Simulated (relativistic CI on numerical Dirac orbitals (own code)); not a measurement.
**Inner-shell lines of No98+**

Method of calculation: Dirac-Coulomb-Breit CI, separate exchange-only KLI orbitals for each configuration, model QED (radiative potential, 1s self-energy scaled to tabulated hydrogen-like ionisation energies), unscaled Slater integrals (own radial code, finite nucleus).

Configuration list: 1s2 2s2, 1s 2s2 2p, 1s 2s2 3p, 1s2 2s 2p, 1s 2s 2p2, 1s 2s 2p 3p. Levels of other configurations are missing.

The table holds the strongest lines. The upper levels have an inner-shell vacancy. Auger decay, open to those above the ionisation limit, is not computed, and radiative decays to configurations outside the model are missing too. Absolute energies can be off by a few tenths of a per cent, so close lines can change order. LS names give the leading component, which can be well under half, for lower levels too. Brackets number the levels in order of energy.

```csv
E (eV),Upper,Lower,A (s⁻¹),gA (s⁻¹)
122163.1,1s 2s 2p2 5P_1 [8],1s2 2s 2p 3P°_1 [3],4.56e+16,1.37e+17
122256.5,1s 2s 2p2 3D_3 [11],1s2 2s 2p 3P°_2 [4],4.57e+16,3.20e+17
122280.3,1s 2s 2p2 3D_2 [15],1s2 2s 2p 1P°_1 [5],2.99e+16,1.50e+17
122284.1,1s 2s2 2p 3P°_1 [6],1s2 2s2 1S_0 [1],4.66e+16,1.40e+17
122292.4,1s 2s 2p2 5P_2 [12],1s2 2s 2p 3P°_2 [4],3.35e+16,1.67e+17
122354.6,1s 2s 2p2 3D_1 [17],1s2 2s 2p 1P°_1 [5],2.97e+16,8.90e+16
122389.4,1s 2s 2p2 5P_1 [14],1s2 2s 2p 3P°_2 [4],2.72e+16,8.16e+16
122590.4,1s 2s 2p2 1D_2 [18],1s2 2s 2p 1P°_1 [5],1.41e+16,7.07e+16
129294.6,1s 2s 2p2 5P_1 [14],1s2 2s 2p 3P°_1 [3],4.00e+16,1.20e+17
129329.5,1s 2s 2p2 3D_2 [15],1s2 2s 2p 3P°_1 [3],3.36e+16,1.68e+17
129335.1,1s 2s 2p2 5P_1 [14],1s2 2s 2p 3P°_0 [2],2.33e+16,6.99e+16
129364.0,1s 2s 2p2 3P_0 [16],1s2 2s 2p 3P°_1 [3],7.17e+16,7.17e+16
129444.4,1s 2s 2p2 3D_1 [17],1s2 2s 2p 3P°_0 [2],4.81e+16,1.44e+17
129455.1,1s 2s 2p2 5P_3 [20],1s2 2s 2p 3P°_2 [4],1.88e+16,1.32e+17
129561.3,1s 2s2 2p 1P°_1 [13],1s2 2s2 1S_0 [1],7.27e+16,2.18e+17
129579.0,1s 2s 2p2 1P_1 [23],1s2 2s 2p 1P°_1 [5],9.18e+16,2.75e+17
129608.9,1s 2s 2p2 3P_2 [21],1s2 2s 2p 3P°_2 [4],8.46e+16,4.23e+17
129639.6,1s 2s 2p2 1D_2 [18],1s2 2s 2p 3P°_1 [3],2.72e+16,1.36e+17
129669.3,1s 2s 2p2 3S_1 [22],1s2 2s 2p 3P°_2 [4],4.54e+16,1.36e+17
129770.4,1s 2s 2p2 3P_2 [24],1s2 2s 2p 1P°_1 [5],2.48e+16,1.24e+17
```

The calculation behind this took 0.35 s of wall time on one thread (processor not recorded).
